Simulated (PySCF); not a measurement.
Choosing a molecule for a target property.

Species are written as SMILES; each is one conformer at its optimised geometry, gas phase, non-relativistic unless stated. Electronic properties by PySCF.

The conformers computed, where there is a choice (atom-mapped SMILES and torsion angles):
- `[CH3:1][CH2:2][PH+:3]([CH2:4][CH3:5])[CH:6]([CH3:7])[CH3:8]`: C1–C2–P3–C4 66°, C2–P3–C4–C5 -176°, C2–P3–C6–C7 -58°
- `[CH3:1]/[CH:2]=[P:3]/[c:4]1[cH:5][cH:6][c:7]([CH3:8])[cH:9][cH:10]1`: C2–P3–C4–C5 46°
- `[CH2:1]=[CH:2][SiH2:3][N:4]([SiH3:5])[SiH2:6][C:7]#[N:8]`: C1–C2–Si3–N4 -1°, C2–Si3–N4–Si5 100°, Si3–N4–Si6–C7 13°

The conformers of `COC[P@H](=O)C1=CCCC1` and `C=C[P@](=O)(O)C1CCCC1` aren't listed.

(1) Wanted: HOMO–LUMO gap between 6.8 eV and 7 eV (PBE0/pcSseg-1) and HOMO energy below -6.8 eV (PBE0/pcSseg-1), at GFN2-xTB geometries. Which candidate meets both?
A. `C=C[SiH2]N([SiH3])[SiH2]C#N`
B. `C=C[P@](=O)(O)C1CCCC1`
C. `C/C=P/c1ccc(C)cc1`
D. `CC[PH+](CC)C(C)C`
E. `COC[P@H](=O)C1=CCCC1`
F. `CC=P12C=CC(C=C1)C=C2`

## Answers

(1) A. Computed values:
| species | HOMO–LUMO gap | HOMO energy |
| --- | --- | --- |
| CC=P12C=CC(C=C1)C=C2 | 4.00 eV | -4.96 eV |
| C/C=P/c1ccc(C)cc1 | 5.07 eV | -6.51 eV |
| COC[P@H](=O)C1=CCCC1 | 6.62 eV | -7.01 eV |
| C=C[SiH2]N([SiH3])[SiH2]C#N | 6.93 eV | -7.89 eV |
| C=C[P@](=O)(O)C1CCCC1 | 7.08 eV | -7.74 eV |
| CC[PH+](CC)C(C)C | 9.90 eV | -13.48 eV |

Run times: 6 timed runs behind this (PBE0/pcSseg-1 NMR shielding; inputs of 18 to 26 atoms) needed 47 s to 3.3 min of wall time each (median 69 s), on one thread of various Arm Neoverse and Intel Xeon processors (where recorded). Some hosts were shared with other jobs.
